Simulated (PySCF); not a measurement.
Species: C3H6NSSi (doublet state).
Cartesian coordinates in Å at the GFN2-xTB level; atoms count from 1:
```xyz
12
C3H6NSSi angstrom
C     -1.6809   -0.3618    0.2976
C     -0.6785   -0.1382   -0.7634
Si     1.1122    0.1777   -0.4633
S      1.8123   -1.0130    1.2082
C      1.3734    1.9166    0.1785
N      1.4865    2.9863    0.5701
H     -2.2486   -1.2770    0.1066
H     -1.2255   -0.4234    1.2832
H     -2.4130    0.4518    0.3023
H     -1.0637   -0.1155   -1.7726
H      1.9789   -0.0211   -1.6176
H      1.5481   -2.1830    0.6442
```

The hyperfine couplings belong to this conformer and change with its torsions.

Identity: `C[CH][Si@H](S)C#N` [radical].

Computed with PySCF, UKS B3LYP, pcH-1 on C H N S Si, non-relativistic, mean-field spin-orbit, GIAO. The structure is a single GFN2-xTB conformer in the gas phase; no vibrational or solvent corrections. A GFN2-xTB geometry isn't a minimum of the functional, and hyperfine couplings can be far from their values at a DFT geometry. No stability test was run, so a lower SCF solution isn't excluded.

(1) Break the g tensor into its mass correction, gauge correction and orbital-Zeeman/spin–orbit terms.

(2) How much does each term add to the isotropic shift?

(3) What are the electron Larmor frequencies g μB B/h along the three axes at 1200 mT?

(4) At 9.784 GHz, how far is the centre of the isotropic spectrum from where a free electron (g = 2.002319) resonates?

(5) In a frozen sample, at which fields do the three g values resonate at 9.5, 34, 94 and 263 GHz (hyperfine left aside), and which band first spreads them over more than twice a line width of 0.5 mT?

Results:

(1) 
```tsv
Δg (ppm)	1	2	3
relativistic mass correction	-134	-134	-134
gauge correction	21	3	22
orbital Zeeman/spin–orbit	-427	373	929
total	-540	242	818
```

So g = 2.00178, 2.00256, 2.00314 and g_iso = 2.00249; the tensor is rhombic: the two nearest values differ by 42 % of g3 − g1. 

(2) The orbital-Zeeman/spin–orbit term 292, the mass correction -134 and the gauge correction 15 ppm, for a total of 173 ppm. The orbital-Zeeman/spin–orbit term is the largest in size. The mass correction is the same along every axis, so the anisotropy comes from the other two: their spans along these axes are 20 (gauge) and 1356 ppm (orbital Zeeman/spin–orbit).

(3) 33.6209, 33.6340, 33.6437 GHz for g1, g2 and g3, a range of 22.8 MHz.

(4) B = hν/(g μB) with μB/h = 13.99624 MHz/mT gives 349.12 mT for the free electron and 349.09 mT at g_iso, 0.03 mT lower.

(5) 
```
band    GHz  B(g3) mT  B(g2) mT  B(g1) mT  spread mT
   X    9.5    338.85    338.94    339.08       0.23
   Q   34.0   1212.71   1213.06   1213.53       0.82
   W   94.0   3352.78   3353.75   3355.06       2.27
   J  263.0   9380.66   9383.36   9387.03       6.36
```

The spread grows in proportion to the frequency. W band is the first where it exceeds 1.0 mT.

Largest spin populations (Mulliken): C2 (+0.97) and C1 (-0.08). No atom but C2 exceeds +0.15. The positive populations add up to 1.12 and the negative ones to -0.12, together 2S = 1. The angles at C2 add up to 359.9°, so it is planar; its axial dipolar tensor and the negative coupling of its proton fit spin in a p orbital normal to that plane.

The HOMO–LUMO gaps are 5.91 eV among the α and 4.28 eV among the β orbitals.

Time: 46 s of wall time (with the writing of density and orbital grids); peak memory 0.78 GiB. Hardware: one thread of an Arm Neoverse V2, no GPU (shared host).
